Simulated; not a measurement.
CH5ClNSbSi (`[NH2][Sb]1[CH2][SiH]1Cl`). The species carries charge 0 and has multiplicity 1. Sb takes the def2 core potential.

```xyz
10

N     0.884   -0.669   -1.623
Sb    1.336    0.816   -0.281
C    -0.855    1.098    0.224
Si   -0.243   -0.139    1.419
Cl   -0.886   -2.077    1.239
H     1.388   -0.534   -2.490
H     1.113   -1.591   -1.272
H    -1.127    2.091    0.574
H    -1.428    0.766   -0.638
H    -0.182    0.240    2.847
```

Question: What are the harmonic wavenumbers in cm⁻¹ at PBE0-D4/def2-TZVP (finite differences of forces, unscaled)? (Best estimate.)

Answer: the program gave: 79, 112, 124, 185, 233, 325, 386, 511, 533, 572, 651, 668, 709, 793, 845, 860, 890, 1348, 1569, 2247, 3125, 3217, 3532, 3631.

Question: Is this a minimum?

Answer: Yes, all 24 modes are real.

Question: Give the ideal-gas thermochemistry at 298.15 K and 1 bar (rigid rotor, harmonic oscillator; point group C1, symmetry number 1).

Answer: Zero-point energy 162.4 kJ/mol; H(298) − E = 186.0 kJ/mol; entropy 381.7 J/(mol·K), of which translation 175.9, rotation 121.8, vibration 84.0; G(298) − E = 72.2 kJ/mol. Modes under 100 cm⁻¹ are hindered rotations or soft bends, so the harmonic entropy is rough.

Question: Rotational constants (cm⁻¹)?

Answer: 0.1146, 0.03232, 0.02847.

Wall times of runs on this molecule (10 atoms): PBE0-D4/def2-TZVP relaxation, 52 s; PBE0-D4/def2-TZVP vibrational analysis, 3 min. They ran on 4 threads (processor not recorded). The program was a development build.
